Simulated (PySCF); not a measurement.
**Unknown compound**

The spectra below were simulated for a compound C5H7BO2.

1H NMR (500 MHz, computed): δ 7.48 (d, J = 4.3 Hz, 1H), 7.01 (dd, J = 18.3, 1.9 Hz, 1H), 6.28 (dd, J = 11.3, 1.9 Hz, 1H), 6.06 (dd, J = 18.3, 11.3 Hz, 1H), 4.84 (d, J = 4.3 Hz, 1H), 4.29 (br, 2H).

13C{1H} NMR (computed): δ 185.6, 182.5, 143.5, 139.0, 101.0.

Computed data (PySCF 2.14): geometry from PBE0-D3(BJ)/def2-SVP, GIAO PBE0/pcSseg-1 shieldings, couplings computed with B3LYP/pcJ-1 (spin–dipole term only in couplings to heteroatoms). One averaged value for each set of equivalent atoms, one conformer, gas phase, non-relativistic Hamiltonian.

References, each an isolated molecule treated in the same way: TMS for 1H (σref 31.27), 13C (σref 184.41).

Q: Which candidate is it?
A. OB(O)C1=CC=CC1
B. C#C/C(C)=C/B(O)O
C. C=CC1=[O+][BH2-]OC=C1
D. CC#CB1OCCO1
E. C#CB(O)OC1CC1

A: C. 

5 carbon signals for 5 carbons: no two carbons are equivalent. Carbon types of the structure: 1 × C, 3 × CH, 1 × CH2, leaving 2 H on heteroatoms. δC 185.6: alkene carbon bearing oxygen; an sp2 carbon further deshielded by the attached heteroatom. δC 182.5: ketone carbonyl carbon; the double bond to the heteroatom, with no lone-pair donor beside it, deshields it most. δC 143.5: β carbon of a C=C–C=O unit; conjugation with the carbonyl draws π density from the β position. δC 139.0: α carbon of a C=C–C=O unit; as expected for a trigonal carbon in a double bond. δC 101.0: β carbon of an enol-ether or enamine type C=C; the O or N lone pair pushes π density onto this β carbon and shields it. The protons at 7.01 and 6.06 share a coupling of 18.3 Hz (vicinal, trans across C=C). The protons at 6.28 and 6.06 share a coupling of 11.3 Hz (vicinal, cis across C=C). The protons at 7.48 and 4.84 share a coupling of 4.3 Hz (vicinal, cis across C=C).

The others: OB(O)C1=CC=CC1 would give 4 signals for carbon-bound and other non-exchanging H, not 6; C#C/C(C)=C/B(O)O would give 3 signals for carbon-bound and other non-exchanging H, not 6; CC#CB1OCCO1 would give 4 carbon signals, not 5; C#CB(O)OC1CC1 would give 4 carbon signals, not 5.

Hydrogens on boron are broadened and split by 11B (spin 3/2, 80 %) and 10B (spin 3). Multiplet labels drop couplings under 1 Hz and merge nearly equal ones. Unscaled 3J(H,H) at this level run about 10 % above measured values. Shifts are as computed. Against solution values, carbons near 30 ppm lie about +2 ppm off and those near 130 ppm about +5 ppm. Of 1211 compounds with measured shifts, 218 miss one by over three times the rms of a fit or turn the order of signals round; such compounds aren't used in these exercises.

Wall times with 15 atoms in the input: PBE0/pcSseg-1 NMR shielding (5 runs), 20 to 51 s each; B3LYP/pcJ-1 indirect spin-spin coupling, 60 s. They ran on one thread of various Arm Neoverse and Intel Xeon processors. Each time covers all that its run computed. The hosts were shared with other jobs.
